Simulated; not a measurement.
Program: an electronic-structure code.

input.yaml

```yaml
crystal:
  lattice:
    - [7.156997, 0.0, 0.0]
    - [0.0, 7.156997, 0.0]
    - [0.0, 0.0, 7.156997]
  atoms:
    - { symbol: O, position: [0.11531706, 0.05343989, 0.69740406], spin: 1.0 }
    - { symbol: O, position: [0.00706247, -0.08516102, 0.72848256], spin: 1.0 }
    - { symbol: O, position: [0.32056637, 0.79632018, 0.21711009], spin: 1.0 }
    - { symbol: O, position: [0.37926336, 0.90161266, 0.08937392], spin: 1.0 }
    - { symbol: O, position: [0.34341588, 0.83369366, 0.64150753], spin: 1.0 }
    - { symbol: O, position: [0.43645129, 0.72240039, 0.72573861], spin: 1.0 }
    - { symbol: O, position: [-0.04952854, 0.21224101, 0.31628096], spin: 1.0 }
    - { symbol: O, position: [-0.0297333, 0.15634235, 0.15455166], spin: 1.0 }
    - { symbol: O, position: [0.67338712, 0.20936275, 0.70596196], spin: 1.0 }
    - { symbol: O, position: [0.59096172, 0.20686369, 0.85703381], spin: 1.0 }
    - { symbol: O, position: [0.80665456, 0.56949051, 0.58102134], spin: 1.0 }
    - { symbol: O, position: [0.79297294, 0.69538957, 0.46541424], spin: 1.0 }
magnetization:
  spin_polarized: true
basis:
  ecutwfc: 420.0
kpoints:
  mp_grid: { grid: [1, 1, 1] }
hamiltonian:
  xc: pbe
  dispersion: d3bj
scf:
  occupations: { method: fermi_dirac, width: 0.05 }
  lower_state_search: "off"
  max_iter: 71
md:
  timestep: 1
  n_steps: 25
  ensemble: langevin
  temperature: 1000.0
  initial_velocities: maxwell_boltzmann
  seed: 555903
  friction: 0.05
```

Command:

```bash
$ dft run input.yaml --threads 1 --pin off --max-ram 3072MiB --backend cpu --events-out ev --progress --plain --runs-dir out
```

What happens when this is run?

The input was rejected before any iteration.

```
Error: YAML parse error: error: line 35 column 13: unknown variant `langevin`, expected one of nve, nve_milne, nvt_langevin, nvt_nose_hoover, npt_langevin
  --> <input>:35:13
   |
33 |   timestep: 1
34 |   n_steps: 25
35 |   ensemble: langevin
   |             ^ unknown variant `langevin`, expected one of nve, nve_milne, nvt_langevin, nvt_nose_hoover, npt_langevin
36 |   temperature: 1000.0
37 |   initial_velocities: maxwell_boltzmann
```

Run time: the PBE-D3(BJ) dynamics run behind this (12 atoms in its input) lasted 0.03 s of wall time on one thread of Arm Neoverse N1. The host was shared, so the time is rough. The program was a development build.
